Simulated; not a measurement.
Geometry optimisation, RKS LDA/def2-SVP.

Input:

```yaml
crystal:
  periodic: [false, false, false]
  atoms:
    - { symbol: O, position_ang: [-0.3679, 1.05, 1.3426] }
    - { symbol: B, position_ang: [0.2422, 0.019, 0.5927] }
    - { symbol: Cl, position_ang: [-0.46473, -0.39068, -1.02671] }
    - { symbol: C, position_ang: [1.46092, -0.8178, 1.09563] }
    - { symbol: F, position_ang: [2.57577, -0.60061, 0.24415] }
    - { symbol: H, position_ang: [0.045, 1.9371, 1.0375] }
    - { symbol: H, position_ang: [1.25565, -1.86426, 1.17841] }
    - { symbol: H, position_ang: [1.76847, -0.41935, 2.12106] }
basis:
  gaussian: { orbitals: def2-SVP }
hamiltonian:
  xc: lda
relax:
  f_tol: 0.015
  max_steps: 40
```

Launched with:

```bash
$ dft run input.yaml --threads 1 --pin off --max-ram 2048MiB --backend cpu --events-out ev --progress --plain --runs-dir out
```

Q: Where does it end, and by what steps?

A: The run converged. After 17 steps the energy has fallen by 0.959 eV; H6 moved furthest, 1.08 Å.

```json
{"step": "0", "energy less start (eV)": "0.0000", "largest force component (eV/Å)": "2.208", "accepted": "yes"}
{"step": "1", "energy less start (eV)": "-0.2494", "largest force component (eV/Å)": "1.294", "accepted": "yes"}
{"step": "2", "energy less start (eV)": "-0.4692", "largest force component (eV/Å)": "1.030", "accepted": "yes"}
{"step": "3", "energy less start (eV)": "-0.6847", "largest force component (eV/Å)": "1.275", "accepted": "yes"}
{"step": "4", "energy less start (eV)": "-0.8266", "largest force component (eV/Å)": "0.411", "accepted": "yes"}
{"step": "5", "energy less start (eV)": "-0.7623", "largest force component (eV/Å)": "1.916", "accepted": "no"}
{"step": "6", "energy less start (eV)": "-0.8638", "largest force component (eV/Å)": "0.269", "accepted": "yes"}
{"step": "7", "energy less start (eV)": "-0.8904", "largest force component (eV/Å)": "0.295", "accepted": "yes"}
{"step": "8", "energy less start (eV)": "-0.9185", "largest force component (eV/Å)": "0.183", "accepted": "yes"}
{"step": "9", "energy less start (eV)": "-0.9449", "largest force component (eV/Å)": "0.220", "accepted": "yes"}
{"step": "10", "energy less start (eV)": "-0.9447", "largest force component (eV/Å)": "0.798", "accepted": "no"}
{"step": "11", "energy less start (eV)": "-0.9499", "largest force component (eV/Å)": "0.113", "accepted": "yes"}
{"step": "12", "energy less start (eV)": "-0.9546", "largest force component (eV/Å)": "0.202", "accepted": "yes"}
{"step": "13", "energy less start (eV)": "-0.9571", "largest force component (eV/Å)": "0.163", "accepted": "yes"}
{"step": "14", "energy less start (eV)": "-0.9529", "largest force component (eV/Å)": "0.401", "accepted": "no"}
{"step": "15", "energy less start (eV)": "-0.9587", "largest force component (eV/Å)": "0.036", "accepted": "yes"}
{"step": "16", "energy less start (eV)": "-0.9591", "largest force component (eV/Å)": "0.020", "accepted": "yes"}
{"step": "17", "energy less start (eV)": "-0.9592", "largest force component (eV/Å)": "0.014", "accepted": "yes"}
```

```xyz
8
Properties=species:S:1:pos:R:3
O -0.272 0.879 1.452
B 0.456 0.191 0.558
Cl 0.198 0.406 -1.169
C 1.541 -0.803 1.088
F 2.233 -1.447 0.106
H -0.926 1.474 1.035
H 1.041 -1.547 1.762
H 2.245 -0.240 1.753
```

Whether the end is a true minimum wasn't checked by a vibrational analysis.

Time of the run: 76 s on 1 thread of Arm Neoverse N1, on a shared host, peak memory 0.17 GiB.
